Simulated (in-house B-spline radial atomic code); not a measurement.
Atomic self-consistent-field run: Es+. Method: Dirac-Hartree-Fock, average of the jj configuration, Fermi nucleus of rms radius 5.85048 fm. Calculated with a B-spline radial code for spherical atoms.

In the input, a minus or plus after the letter marks the j = l - 1/2 or j = l + 1/2 subshell.

Command:
```bash
python run_scf.py task.json out
```
Settings (nuclear radius in fm, mass in u):
```
Z                99
configuration    1s2 2s2 2p6 3s2 3p6 3d10 4s2 4p6 4d10 4f14 5s2 5p6 5d10 5f-6 5f+5 6s2 6p6 7s1
hamiltonian      dirac
method           hf
spin_polarised   False
nucleus          fermi
rms_radius       5.85048
atomic_mass      252.08298
speed_of_light   137.035999084
```

Output (hartree, bohr):
```
 radial grid: 80 intervals, B-splines of order 8, outer radius 60 bohr

 iter        energy (Eh)    residual
    1      -33949.713288    2.36e+00
    2      -33952.443844    1.83e-01
    3      -33952.642850    6.79e-02
    4      -33952.662786    2.75e-02
    5      -33952.665370    6.25e-03
    6      -33952.665675    1.11e-03
    7      -33952.665687    1.97e-04
    8      -33952.665688    1.30e-04
    9      -33952.665689    1.28e-05
   10      -33952.665689    1.87e-06
   11      -33952.665689    1.05e-07

 total energy                    -33952.66569
 kinetic                           43359.3418
 electron-nucleus                 -89299.0087
 electron-electron                 11987.0012

 first-order corrections (not in the total)
   Gaunt                            55.1034
   retardation                      -5.7540
   frequency dependence             -1.4360
   self-energy                      46.9933
   Uehling                         -13.2105
   Wichmann-Kroll                    0.7599
   recoil                            0.0403

 orbital      occ     eigenvalue          <r>       <r^2>       <1/r>     <1/r^2>       r_max    small
 1s1/2      2.000     -5125.5914    0.0122013 0.000211475     140.529     57479.9    0.007067  1.51e-01
 2s1/2      2.000      -992.6556    0.0502979   0.0030735     36.1686      9800.9     0.04323  3.63e-02
 2p1/2      2.000      -958.8559      0.04031  0.00208313     36.1463     3219.07     0.03019  3.65e-02
 2p3/2      4.000      -754.7263    0.0515049  0.00323703     24.8116     848.176     0.04003  2.98e-02
 3s1/2      2.000      -259.8591     0.131377   0.0199307     13.0428     2348.23      0.1225  1.26e-02
 3p1/2      2.000      -244.4103      0.12295   0.0177839     12.9492     806.285       0.113  1.26e-02
 3p3/2      4.000      -196.0346     0.142904   0.0237862     9.95102     216.528      0.1322  1.06e-02
 3d3/2      4.000      -172.1484     0.122874   0.0177299     9.83319     122.334      0.1012  1.05e-02
 3d5/2      6.000      -162.8281     0.128631   0.0193035     9.27726     105.954      0.1062  1.00e-02
 4s1/2      2.000       -70.8834     0.283726   0.0910127     5.58253     653.272      0.2719  4.68e-03
 4p1/2      2.000       -63.7068     0.280988   0.0900015      5.4738     223.025      0.2673  4.58e-03
 4p3/2      4.000       -50.4822     0.318125    0.115016     4.47569     61.7063      0.3032  3.88e-03
 4d3/2      4.000       -39.1781     0.312384    0.112419     4.29502     33.7027      0.2903  3.65e-03
 4d5/2      6.000       -36.7974     0.323232    0.120116     4.09936     29.2744      0.3004  3.48e-03
 4f5/2      6.000       -21.9087     0.306772    0.109332     3.84816     17.8436      0.2517  3.11e-03
 4f7/2      8.000       -21.2340      0.31228    0.113159     3.77191     17.0701      0.2563  3.04e-03
 5s1/2      2.000       -16.9843     0.582771    0.379626       2.496     173.191      0.5562  1.56e-03
 5p1/2      2.000       -13.9925     0.602019    0.407059     2.38247     56.7096      0.5685  1.46e-03
 5p3/2      4.000       -10.5941     0.679134    0.517711     2.01341     15.9499      0.6392  1.21e-03
 5d3/2      4.000        -6.1748     0.748677    0.637374     1.78648     7.73654      0.6796  9.85e-04
 5d5/2      6.000        -5.5508     0.774653    0.682004     1.71235     6.71422      0.7021  9.27e-04
 5f5/2      6.000        -0.7230      1.10622     1.49861     1.20401     2.51369      0.8389  4.93e-04
 5f7/2      5.000        -0.6174      1.15783     1.66258     1.15857     2.32682      0.8579  4.62e-04
 6s1/2      2.000        -2.7885       1.3018     1.90003     1.03258     34.3851       1.179  3.71e-04
 6p1/2      2.000        -1.8291      1.43592     2.32657    0.928211     10.0344       1.273  3.08e-04
 6p3/2      4.000        -1.2423      1.71568     3.33139    0.751313     2.47281       1.488  2.09e-04
 7s1/2      1.000        -0.4214      3.74911     15.7586    0.330169      3.0459       3.261  3.82e-05

 Slater integrals (Eh)
   F0(5f5/2,5f5/2)               0.826903
   F2(5f5/2,5f5/2)               0.408688
   F4(5f5/2,5f5/2)               0.266230
   F0(5f5/2,5f7/2)               0.809468
   F2(5f5/2,5f7/2)               0.398244
   F4(5f5/2,5f7/2)               0.258880
   G2(5f5/2,5f7/2)               0.397523
   G4(5f5/2,5f7/2)               0.258523
   G6(5f5/2,5f7/2)               0.189467
   F0(5f5/2,7s1/2)               0.305784
   G3(5f5/2,7s1/2)               0.013694
   F0(5f7/2,5f7/2)               0.792913
   F2(5f7/2,5f7/2)               0.388837
   F4(5f7/2,5f7/2)               0.252357
   F6(5f7/2,5f7/2)               0.184777
   F0(5f7/2,7s1/2)               0.304828
   G3(5f7/2,7s1/2)               0.015241
   F0(7s1/2,7s1/2)               0.240545
```


For the Dirac Hamiltonian the kinetic term is c α·p + (β - 1)c².

Timing: the run behind this took 1.7 s of wall time on one thread (processor not recorded).
